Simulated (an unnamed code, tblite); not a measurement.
Cost and result up the ladder for (Me)3Zr-NH-SiH3 (C3H13NSiZr) (19 atoms). Total charge 0; singlet. Geometry: PBE-D4/def2-SVP.

```xyz
19

Zr    0.182    0.288    0.369
C    -1.071    1.815   -0.663
C     1.581    1.313    1.770
C    -1.185   -1.018    1.546
N     1.162   -0.841   -1.032
Si    0.218   -1.746   -2.202
H    -2.145    1.519   -0.652
H    -0.788    2.000   -1.723
H    -0.988    2.785   -0.119
H     2.479    1.712    1.246
H     1.938    0.627    2.572
H     1.084    2.176    2.269
H    -1.033   -0.807    2.631
H    -2.246   -0.775    1.308
H    -1.049   -2.110    1.392
H     2.184   -0.931   -1.106
H     0.482   -1.340   -3.631
H     0.412   -3.239   -2.106
H    -1.219   -1.427   -1.869
```

The unnamed code on 4 threads of Intel Xeon 6975P-C on a shared host; xTB runs through tblite. Times are rough, summed over both states, and most runs start from the orbitals of an earlier one. No level here is sound enough to serve as a yardstick. The other state is a doublet.

In the def2 sets Zr takes a core potential; there is no spin–orbit coupling. The xTB rows come from tblite. HOMO above LUMO, or a gap near zero within one spin, warns that the state may not be the lowest or that an electron is smeared out.

Raw xTB energies of ions are shifted by several eV.

```tsv
level	functions	wall time
GFN2-xTB	47	-
GFN1-xTB	60	-
PBE-D4/def2-TZVP (with forces)	279	8 s
r2SCAN-D4/def2-TZVP	279	21 s
```

Estimate what each level gives for the vertical IE (eV).


```
                         level  vertical IE (eV)                                     remarks
                      GFN2-xTB             11.53                                           –
                      GFN1-xTB             13.05                                           –
PBE-D4/def2-TZVP (with forces)              8.41  gap within one spin near zero (+1 doublet)
           r2SCAN-D4/def2-TZVP              8.57  gap within one spin near zero (+1 doublet)
```
